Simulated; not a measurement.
Calculated with an electronic-structure code (gas phase, PBE0-D4/def2-TZVP geometries, no zero-point term in ΔE). CBS: MP2 limit from def2 TZ/QZ plus the TZ coupled-cluster correction, frozen cores. DFT in def2-TZVPP. B3LYP here is the variant with VWN-RPA as its local correlation; programs differ in this. Elements past krypton have def2 core potentials. For Se, Te outer-core shells are correlated without core-valence functions, which leaves a few kJ/mol of doubt a bond. Scalar relativity is left out up to krypton. One conformer a species, not always the lowest.

Consider the redistribution: `O[SiH](F)[TeH]` + `CBOC=[Se]` → `[Se]=C[TeH]` + `CBO[SiH](O)F`.

| level | ΔE (kJ/mol) | difference from CCSD(T)/CBS |
| --- | --- | --- |
| PBE-D4 | -80.3 | 21.8 |
| r2SCAN-D4 | -92.8 | 9.3 |
| PBE0-D4 | -82.7 | 19.4 |
| B3LYP-D4 | -95.1 | 7.0 |
| ωB97X-V | -84.6 | 17.5 |
| ωB97M-V | -88.5 | 13.6 |
| B2PLYP | -103.0 | -0.9 |
| PBE | -82.5 | 19.6 |
| PBE0 | -84.7 | 17.4 |
| HF/def2-TZVPP | -101.8 | 0.3 |
| MP2/def2-TZVPP | -108.8 | -6.7 |
| CCSD/def2-TZVPP | -105.0 | -2.9 |
| CCSD(T)/def2-TZVPP | -103.9 | -1.8 |
| MP2/def2-QZVPP | -108.7 | -6.6 |
| HF/CBS(def2) | -104.9 | -2.8 |
| CCSD/CBS(def2) | -103.1 | -1.0 |
| CCSD(T)/CBS | -102.1 | 0 |

Largest T1 diagnostic among the species: 0.017.

The D4 term adds +3.6 kJ/mol with B3LYP and +2.0 kJ/mol with PBE0; it sums over pairs of atoms, weighted by their polarisabilities, and B3LYP, whose exchange is more repulsive, gets the larger term.

CCSD(T)/CBS has its own doubt, a few kJ/mol and more with outer-core shells, so smaller differences from it don't rank the levels.

Wall times of runs on species here (5 to 12 atoms): PBE-D4/def2-TZVPP single point (4 runs), 1.6 to 2.8 s each; r2SCAN-D4/def2-TZVPP single point (4 runs), 2.5 to 5.5 s each; MP2/def2-QZVPP single point (4 runs), 14 to 29 s each; CCSD(T)/def2-TZVPP single point (4 runs), 53 s to 2.4 min each. They ran on 2 to 4 threads of various AMD EPYC, Arm Neoverse and Intel Xeon processors. The hosts were shared, and the program was a development build.
